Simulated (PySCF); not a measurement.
Isomers of C4H14GaN, mass 145.038 u with the commonest isotopes. Method used: PBE0-D3(BJ)/def2-SVP geometry optimisation, gas phase (PySCF). One conformer each, none proved a minimum here; rigid rotors.

Question: Order these by rotational constant B, smallest first.
A. Ga(NH2tBu)H3 (`[H][Ga]([H])([H])<-[NH2]C(C)(C)C`)
B. `[CH3:1][CH2:2][N+:3]([CH3:4])([CH3:5])[GaH3-:6]` with C1–C2–N3–C4 177°
C. `[CH3:1][CH2:2][CH2:3][N@H+:4]([CH3:5])[GaH3-:6]` with C1–C2–C3–N4 180°, C2–C3–N4–C5 -171°

Answer: A (1028 MHz), C (1172 MHz), B (1645 MHz).

Question: Order these by rotational constant C, largest first.
A. `[CH3:1][CH2:2][N+:3]([CH3:4])([CH3:5])[GaH3-:6]` with C1–C2–N3–C4 177°
B. `[H][Ga]([H])([H])<-[NH2]C(C)(C)C` (Ga(NH2tBu)H3)
C. `C[NH2]->[Ga]([CH3])([CH3])[CH3]` (Ga(NH2Me)Me3)
D. `[CH3:1][CH2:2][CH2:3][N@H+:4]([CH3:5])[GaH3-:6]` with C1–C2–C3–N4 180°, C2–C3–N4–C5 -171°

Answer: C (1638 MHz), A (1334 MHz), B (1027 MHz), D (899.5 MHz).

Question: Order these by rotational constant A, largest first.
A. `[CH3:1][CH2:2][CH2:3][N@H+:4]([CH3:5])[GaH3-:6]` with C1–C2–C3–N4 180°, C2–C3–N4–C5 -171°
B. `[CH3:1][CH2:2][N+:3]([CH3:4])([CH3:5])[GaH3-:6]` with C1–C2–N3–C4 177°
C. Ga(NH2tBu)H3 (`[H][Ga]([H])([H])<-[NH2]C(C)(C)C`)
D. `C[NH2]->[Ga]([CH3])([CH3])[CH3]` (Ga(NH2Me)Me3)

Answer: C (4203 MHz), A (3043 MHz), B (2715 MHz), D (2515 MHz).

```
                          SMILES  point group  Ia (u·Å²)  Ib (u·Å²)  Ic (u·Å²)      κ  μa (D)  μb (D)  μc (D)
[H][Ga]([H])([H])<-[NH2]C(C)(C)C      near Cs     120.24     491.41     492.20  -1.00    5.25    0.05    1.45
             CC[N+](C)(C)[GaH3-]           C1     186.14     307.19     378.94  -0.55    4.62    1.37    0.03
 C[NH2]->[Ga]([CH3])([CH3])[CH3]      near Cs     200.95     306.20     308.51  -0.97    4.03    0.39    2.07
             CCC[N@H+](C)[GaH3-]           C1     166.06     431.09     561.85  -0.75    3.60    3.37    0.83
```

Run times: 4 timed runs behind this (PBE0-D3(BJ)/def2-SVP geometry optimisation; inputs of 20 atoms) took 1.7 to 5.9 min of wall time each, on one thread of various Arm Neoverse and Intel Xeon processors (where recorded). Some hosts were shared, so the times are rough.
